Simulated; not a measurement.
Program: an electronic-structure code. Geometries: PBE0-D4/def2-TZVP. ΔE: electronic, gas phase. CBS: MP2 limit from def2 TZ/QZ plus the TZ coupled-cluster correction, frozen cores. This one scheme is used for every species. DFT in def2-TZVPP. For Br outer-core shells are correlated without core-valence functions, which leaves a few kJ/mol of doubt a bond. Scalar relativity is left out up to krypton. One conformer a species, not always the lowest.

`C[N](C)[Al]([SH])[Br]` + H₂S → `[SH][Al]([SH])[Br]` + `CNC`  (ligand exchange at the Al–N bond)

`C[N](C)[Al]([SH])[Br]`:

Cartesian coordinates in Å:
```
C 0.224 1.666 -0.298
N 0.183 0.242 -0.062
C 1.490 -0.369 -0.122
Al -1.275 -0.684 0.266
S -1.144 -2.830 0.601
Br -3.277 0.352 0.343
H 0.640 1.895 -1.289
H -0.777 2.098 -0.247
H 0.850 2.176 0.446
H 1.432 -1.446 0.059
H 1.957 -0.223 -1.105
H 2.167 0.057 0.632
H -2.472 -2.933 0.778
```

H₂S:

```xyz
3

S    -0.241   -0.446    0.356
H     0.867   -0.353   -0.395
H    -0.626    0.799    0.038
```

`[SH][Al]([SH])[Br]`:

Z-matrix (Å, degrees):
```
Al
S 1 2.170
Br 1 2.242 2 117.5
S 1 2.170 2 125.0 3 180.0
H 2 1.345 1 93.5 3 179.5
H 4 1.344 1 93.6 2 -0.5
```

`CNC`:

```xyz
10

C    -0.581    0.863    0.615
N     0.636    0.310    0.067
C     0.448   -1.008   -0.494
H    -0.401    1.879    0.973
H    -0.900    0.263    1.472
H    -1.423    0.891   -0.099
H     1.008    0.932   -0.638
H     0.184   -1.709    0.305
H     1.379   -1.358   -0.944
H    -0.349   -1.063   -1.256
```

| level | ΔE (eV) |
| --- | --- |
| ωB97M-V | -0.19 |
| CCSD/def2-TZVPP | -0.16 |

(1) What does CCSD(T)/CBS give? (An estimate is asked.)

Largest T1 diagnostic among the species: 0.010.

## Answers

(1) The calculation gave: -0.19 eV. The listed levels differ from it by 0.00, 0.03 eV.

The D4 term adds +0.07 eV with B3LYP and +0.05 eV with PBE0; it sums over pairs of atoms, weighted by their polarisabilities, and B3LYP, whose exchange is more repulsive, gets the larger term. In def2-TZVPP, CCSD(T) changes the Hartree–Fock value by +0.15 eV (the triples alone add +0.01 eV) and MP2 changes it by +0.15 eV.

B3LYP here is the variant with VWN-RPA as its local correlation; programs differ in this.

CCSD(T)/CBS has its own doubt, a few kJ/mol and more with outer-core shells, so smaller differences from it don't rank the levels.

Wall-clock times of runs on species here (3 to 13 atoms): PBE0-D4/def2-TZVPP single point (4 runs), 0.25 to 4.6 s each on 2 threads, plus one NVIDIA H100 GPU for one of the runs; wB97M-V/def2-TZVPP single point (4 runs), 0.7 to 17 s each on 2 threads, plus one NVIDIA H100 GPU for one of the runs; PBE0-D4/def2-TZVP relaxation (4 runs), 0.6 to 26 s each on 2 threads, plus one NVIDIA H100 GPU for one of the runs; PBE0-D4/def2-TZVP vibrational analysis (3 runs), 2.9 s to 2.5 min each on 2 threads. The processor was AMD EPYC 7R13 (where recorded). Some hosts and some GPUs were shared, so the times are rough. The program was a development build.
